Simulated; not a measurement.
All-electron atom: U6+ in [Rn] (the NIST ground configuration).

Method: scalar-relativistic Kohn-Sham, exchange-only LDA, spin-unpolarised, spherical densities, finite nucleus; Fermi nuclear charge, rms radius 5.8571 fm; computed with a radial shooting solver on a logarithmic mesh with Libxc functionals.

Energy parts (eV):
total: -760051.32
kinetic: 892580.94
electron-nucleus: -1917062.29
Hartree: 276553.79
exchange: -12123.77

Orbitals (lengths in bohr, moments of r in powers of bohr; <r^-3> diverges for s and p1/2):
orbital  occ.  eigenvalue (eV)       <r^4>  <r^-3>
1s          2        -115905.7   1.965e-07       -
2s          2        -21735.79  0.00002691       -
2p          6        -18092.65  0.00002443   47450
3s          2        -5544.190   0.0009494       -
3p          6        -4532.268    0.001130   11510
3d         10        -3649.267   0.0008719    1280
4s          2        -1467.127     0.01921       -
4p          6        -1136.216     0.02665    3027
4d         10        -801.9341     0.03350   306.9
4f         14        -447.5014     0.03859   68.55
5s          2        -383.3414      0.3422       -
5p          6        -280.1278      0.5575   727.5
5d         10        -170.8010       1.095   61.04
5f          0         -70.1579       4.956   7.528
6s          2        -113.0477       6.465       -
6p          6         -84.6194       12.29   152.5
6d          0         -55.0600       32.80   10.79
7s          0         -48.6856       88.04       -
7p          0         -39.2513       161.7   46.68

The highest occupied level is 6p at -84.619 eV. The density falls to 0.001 e/bohr^3 at r = 3.19 bohr.

Cost: the calculation behind this took 3.1 s of wall time on one thread (processor not recorded).
